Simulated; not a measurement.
# What each rung costs, and what it gives

Saddle point of CH$_{5}$Cl$_{2}$In, singlet (CH₃Cl₂In ([CH3][In]([Cl])[Cl]) + H₂ → InHCl₂ ([Cl][InH][Cl]) + CH₄; bonds formed: In1–H6, C2–H5; bonds broken: In1–C2, H5–H6), PBE0-D4/def2-TZVP structure:

In1  (-1.057, 0.543, -0.124)
C2  (1.137, -0.250, -0.024)
Cl3  (-1.904, 0.512, -2.265)
Cl4  (-1.452, 2.232, 1.391)
H5  (-0.123, -0.930, 0.456)
H6  (-1.159, -1.202, 0.711)
H7  (1.429, -0.237, -1.075)
H8  (1.637, 0.538, 0.543)
H9  (1.492, -1.206, 0.387)
(Å)

Barriers are electronic and count from the start structure reached by relaxing down the imaginary mode.

Program: an electronic-structure code. Basis: as named in each row. Cores are frozen in the correlated methods. Filled d shells of the heavier atoms are correlated. Core potentials replace the inner electrons of the atoms past krypton. The def2 sets are not built for correlating such inner shells, so the correlated values are less sure here. B3LYP uses VWN-RPA correlation. Extrapolation: Hartree–Fock as exp(−7.88 √X), correlation as X^−2.97.

Times are rough, for one single point on 8 threads of a shared host (Arm Neoverse V1).

The estimate by CCSD(T) at an estimated basis limit (MP2 extrapolated from triple and quadruple zeta, plus CCSD(T) − MP2 in triple zeta) is 2.169 eV.

| method | basis | time (s) | barrier (eV) | method less estimate |
| --- | --- | --- | --- | --- |
| SPW92 | def2-SVP | under 1 | 1.586 | -0.583 |
| PBE-D4 | def2-SVP | under 1 | 1.913 | -0.256 |
| PBE0-D4 | def2-SVP | under 1 | 1.997 | -0.172 |
| SPW92 | def2-TZVPP | under 1 | 1.614 | -0.555 |
| PBE-D4 | def2-TZVPP | 1 | 1.953 | -0.216 |
| BLYP-D4 | def2-TZVPP | 2 | 2.166 | -0.003 |
| BHLYP-D4 | def2-TZVPP | 2 | 2.285 | 0.115 |
| B3LYP-D4 | def2-TZVPP | 2 | 2.195 | 0.025 |
| PBE0-D4 | def2-TZVPP | 2 | 2.020 | -0.149 |
| CAM-B3LYP-D4 | def2-TZVPP | 2 | 2.176 | 0.007 |
| CCSD(T) | def2-SVP | 3 | 2.192 | 0.023 |
| r2SCAN-D4 | def2-TZVPP | 3 | 2.008 | -0.161 |
| r2SCAN0-D4 | def2-TZVPP | 4 | 2.070 | -0.099 |
| wB97M-V | def2-SVP | 4 | 2.082 | -0.087 |
| B2PLYP | def2-TZVPP | 4 | 2.223 | 0.054 |
| PBE-QIDH | def2-TZVPP | 4 | 2.112 | -0.057 |
| RPA on PBE | def2-TZVPP | 4 | 2.177 | 0.008 |
| wB97X-V | def2-TZVPP | 5 | 2.178 | 0.009 |
| wB97M-V | def2-TZVPP | 6 | 2.161 | -0.008 |
| B97M-V | def2-TZVPP | 6 | 1.958 | -0.211 |
| MP2 | def2-QZVPP | 11 | 2.207 | 0.038 |
| CCSD(T) | def2-TZVPP | 96 | 2.187 | 0.018 |

All methods are single points on the PBE0-D4 structures.

The T1 diagnostic stays at or below 0.013.

Labels in which every atom is bracketed show which atoms are joined, not bond orders.
